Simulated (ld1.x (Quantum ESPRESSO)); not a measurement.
The numbers below are computed, except where a source is named.
**Hardness and transferability of assorted potentials**

Generated with ld1.x 7.5 (TM, RRKJ, ultrasoft, PAW), atompaw 4.2 or ONCVPSP 4.0.1. The cutoff is in Ry: for ld1.x and atompaw files where the sum of valence levels is converged to 10 mRy in a Bessel basis, for ONCV files where the hardest occupied wave has 1 mHa per electron of residual kinetic energy. The error is the largest all-electron minus pseudo excitation energy over each file’s own four to seven test configurations (ionisations up to +4, promotions, holes and added fractions of an electron), all of which were solved. The labels leave out finer settings (local radius, basis sizes, second energies), which also bear on the numbers. Spin-polarised tests are not counted. The rows are a selection from randomly drawn settings: files with unsolved tests, undetermined cutoffs or missed reference levels are left out.

A true bound ghost makes a file unfit for plane-wave use even where its test errors are small: the radial tests pick states by their node count and pass the ghost by.

```tsv
element	potential	cutoff (Ry)	largest error (meV)	bound ghosts
O	TM, LDA (PZ), scalar-relativistic, rc 0.75/1.15 (sp), local smoothed, core correction yes, reference 2s2 2p2	100	+144	none
P	TM, PBE, scalar-relativistic, rc 1.55/1.55 (sp), local smoothed, core correction yes, reference 3s2 3p3	21	+162	none
V	TM semilocal, LDA (PZ), scalar-relativistic, rc 2.25/3.35/1.65 (spd), local d, core correction yes, reference 3d3 4s2 4p0	80	-1884	none
Cu	TM semilocal, BP86, scalar-relativistic, rc 2.00/2.05/0.95 (spd), local p, core correction yes, reference 3d10 4s0.75 4p0	230	-438	none
Pt	TM semilocal, revPBE, non-relativistic, rc 2.55/3.05/1.65 (spd), local s, core correction no, reference 5d9 6s0.5 6p0	40	-70	none
Pb	TM semilocal, PBE, scalar-relativistic, rc 1.55/2.35/2.35 (spd), local p, core correction no, reference 6s2 6p1.5	50	+203	none
```

Q: Fill in the row for Fr: TM, PBE, scalar-relativistic, rc 3.35/3.85/4.20/3.60 (spdf), local d, core correction yes, reference 7s1 7p0.

A: cutoff 6 Ry, largest error -13 meV, bound ghosts: p, s.

Time and hardware: 7 timed runs behind this needed 0.69 to 1.3 s of wall time each (median 1 s), on one thread (processor not recorded).
